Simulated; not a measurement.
Worked example: BH2(CH3) + C2H10OSi2 → BH(CH3)(SiH3) + C2H8OSi

Species: BH2(CH3), singlet; C2H10OSi2 `CC[SiH2]O[SiH3]`, singlet; BH(CH3)(SiH3), singlet; C2H8OSi `CC[SiH2]O`, singlet. The partners trade H for SiH3: B–H and O–SiH3 bonds give way to B–SiH3 and O–H.

Shapes, held fixed at every level: PBE0-D4/def2-TZVP. Flexible molecules stand in one conformer, not always the lowest. Programs: an electronic-structure code. Electronic energies: no zero-point or thermal term.

At CCSD(T)/CBS estimate; 1 Eh = 2625.50 kJ/mol:

```
      species  energy (Eh)
     BH2(CH3)   -65.832552
    C2H10OSi2  -735.546298
BH(CH3)(SiH3)  -356.105701
      C2H8OSi  -445.225896
```

Task: Work out ΔE of the reaction at this level.

Result: 
1. Products less reactants: (-356.105701) + (-445.225896) − [(-65.832552) + (-735.546298)] = 0.047253 Eh = +124.1 kJ/mol.

Other levels give +98.5 (PBE-D4/def2-TZVPP) to +131.3 kJ/mol (MP2/def2-TZVPP). No measured value is set beside it here. The CBS estimate extrapolates MP2 from def2-TZVPP and def2-QZVPP and adds CCSD(T) − MP2 in the triple-zeta set, cores frozen.

Timing: 19 of the runs behind this (inputs of 7 to 15 atoms) took 1.2 s to 1.8 min of wall time each (median 3.8 s), on 2 to 4 threads of AMD EPYC 7R13 or Intel Xeon Platinum 8581C (where recorded), plus one NVIDIA H100 GPU for 4 of the runs. Some hosts and some GPUs were shared with other jobs. The program was a development build.
